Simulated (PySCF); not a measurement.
An EPR job on `C#C[C@H]1CC[SiH2][AsH+]1` [radical].

Method: UKS B3LYP, def2-TZVP with a decontracted core on As, pcH-1 on C H Si, non-relativistic, mean-field spin-orbit, GIAO (PySCF 2.14.0). Geometry: GFN2-xTB. The command runs a driver script over a list of jobs; the input below is this job's line of settings and its coordinates in Å.

Command:
```bash
OMP_NUM_THREADS=1 python probes_run.py task.json out
```

Input:
```
{"job": {"kind": "epr", "basis": "pcH-1"}, "charge": 1, "multiplicity": 2}
C      3.250890    -0.676841     0.516888
C      2.115710    -0.617438     0.115752
C      0.766945    -0.470499    -0.366118
C     -0.318417    -0.775824     0.658951
C     -1.695155    -0.443619     0.076254
Si    -1.737334     1.318980    -0.667614
As     0.816846     1.470475    -0.918531
H      4.232079    -0.803467     0.875864
H      0.633044    -1.084310    -1.264278
H     -0.278467    -1.832751     0.932410
H     -0.138837    -0.196215     1.568728
H     -1.935843    -1.166023    -0.710844
H     -2.457846    -0.560153     0.848938
H     -2.019803     2.443569     0.232932
H     -2.186078     1.462806    -2.056614
H      0.944666     1.940254     0.504918
```

**Question.** What does the run print?

**Answer.** 
```
UKS, coarse grid
  cycle   1  E = -2720.91560369  |g| = 1.41e+00
  cycle   2  E = -2720.61973201  |g| = 1.00e+00
  cycle   3  E = -2720.75905919  |g| = 6.78e-01
  cycle   4  E = -2721.00587475  |g| = 1.84e-01
  cycle   5  E = -2721.01809278  |g| = 1.28e-01
  cycle   6  E = -2721.02706990  |g| = 4.00e-02
  cycle   7  E = -2721.02808473  |g| = 1.02e-02
  cycle   8  E = -2721.02816080  |g| = 5.76e-03
  cycle   9  E = -2721.02819616  |g| = 1.71e-03
  cycle  10  E = -2721.02820387  |g| = 1.65e-03
  cycle  11  E = -2721.02820514  |g| = 1.38e-03
  cycle  12  E = -2721.02820779  |g| = 7.98e-04
UKS, final grid
  cycle   1  E = -2721.02824831  |g| = 7.32e-04
  cycle   2  E = -2721.02824671  |g| = 1.87e-03
  cycle   3  E = -2721.02824907  |g| = 2.94e-04
  cycle   4  E = -2721.02824914  |g| = 2.72e-04
  cycle   5  E = -2721.02824930  |g| = 1.79e-04
  cycle   6  E = -2721.02824934  |g| = 4.35e-05
  cycle   7  E = -2721.02824935  |g| = 1.97e-05
E = -2721.02824935 Eh   <S^2> = 0.7561 (exact 0.7500)
g shifts (ppm)      1          2          3
  rmc          -176       -176       -176
  gc              8         27         14
  oz_so         691      29864     151617
  total         532      29740     151473
hyperfine (MHz)  atom isotope    a_iso     a_fc   dipolar eigenvalues
    0   13C      17.24      17.57    -23.47    -22.33     45.80
    1   13C      -0.50      -0.09    -12.08     -5.44     17.52
    2   13C       0.59      -0.13     -3.91     -2.55      6.46
    3   13C      -0.11       0.13     -0.96      0.05      0.91
    4   13C       1.69       1.66     -2.45     -2.29      4.74
    5  29Si     -14.28     -14.30    -64.72     32.08     32.64
    6  75As     275.42     245.21   -143.08   -131.52    274.60
    7    1H     -22.51     -22.42    -11.08     -2.32     13.40
    8    1H       7.00       6.88     -2.85     -0.30      3.15
    9    1H      -1.06      -1.04     -1.53      0.24      1.30
   10    1H       1.28       1.31     -2.17      0.04      2.13
   11    1H       2.41       2.35     -1.50     -0.54      2.04
   12    1H      20.04      20.06     -1.93     -0.31      2.24
   13    1H      35.07      35.14     -4.88      0.94      3.95
   14    1H      14.53      14.56     -4.59      0.38      4.21
   15    1H     -17.39     -18.45     -7.56      2.18      5.38
```

rmc, gc and oz_so are the mass-correction, gauge-correction and orbital-Zeeman/spin–orbit parts of the g shift along its three principal axes; a_iso is the isotropic hyperfine coupling and a_fc its Fermi-contact part. The program numbers atoms from 0.

**Question.** Get g_iso from the total shifts.

**Answer.** Their mean is 60582 ppm; added to g_e = 2.002319 it gives 2.06290.

**Question.** How far is ⟨S²⟩ from the pure-spin value?

**Answer.** S = 0.5 gives S(S+1) = 0.75; the run has 0.7561, 0.0061 more.

Main results: ⟨S²⟩ 0.756; g_iso 2.0629.

Geometry: GFN2-xTB, one conformer, isolated ion. Scalar relativity, which matters for contact couplings of copper and heavier atoms, is left out.

**Question.** Estimate the wall time. Hardware: an Arm Neoverse V1 with one thread, no GPU, shared host. And the peak memory of the process?

**Answer.** About 5.3 min (density and orbital grids were written too), with 1.5 GiB resident at the peak, the Python interpreter and its libraries included.
Labels such as C1 count atoms from 1, the log's own numbers from 0.
